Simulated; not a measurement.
Results of a calculation; reference values are marked as such.
Neutral hassium inside a hard spherical wall (all orbitals vanish at R), configuration held at [Rn] 5f14 6d6 7s2 and not refilled when levels cross. Level of theory: scalar-relativistic Kohn-Sham, LDA (Slater exchange, VWN5 correlation), spin-polarised, spherical densities, finite nucleus; open shells are filled with parallel spins first (spin-orbit coupling, left out, can overturn this in heavy ions); Fermi nuclear charge, rms radius 5.97 fm (estimated from 0.836 A^(1/3) + 0.57 fm) (a radial shooting solver on a logarithmic mesh with Libxc functionals). Eigenvalues in eV for spin up, with the zero of energy where the potential of the charges vanishes at infinity; a dash marks a level that is unbound or too diffuse for the functional's potential to be trusted. A positive occupied level is held by the wall or, in an anion where self-interaction has pushed it up, behind a barrier. The pressure on the wall is -dE/dV.

R (bohr)	E (hartree)	kinetic (hartree)	e(6p)	e(5f)	e(7s)	e(6d)	e(7p, empty)	e(7d, empty)	pressure (GPa)
free	-42505.2083	54565.060	-48.001	-43.102	-8.497	-6.114	-1.402	-	0
20	-42505.2083	54565.060	-48.001	-43.102	-8.497	-6.114	-1.402	0.926	< 0.0001
12	-42505.2082	54565.060	-48.000	-43.101	-8.497	-6.113	-1.378	2.077	0.000168
10	-42505.2081	54565.061	-47.990	-43.090	-8.489	-6.104	-1.304	2.932	0.00379
8	-42505.2064	54565.080	-47.891	-42.990	-8.412	-6.017	-0.968	4.809	0.0953
6	-42505.1776	54565.310	-47.057	-42.120	-7.707	-5.279	0.791	10.254	2.80
3	-42502.3428	54578.438	-29.855	-22.607	18.930	13.713	44.681	82.010	1320
2	-42482.5379	54658.940	17.637	26.016	135.19	78.699	200.86	276.74	32400
1.5	-42416.3364	54901.254	134.13	113.62	409.26	232.57	529.26	647.03	283000

Cost: 9 timed runs behind this took 0.4 to 0.51 s of wall time each (median 0.45 s), on one thread (processor not recorded).
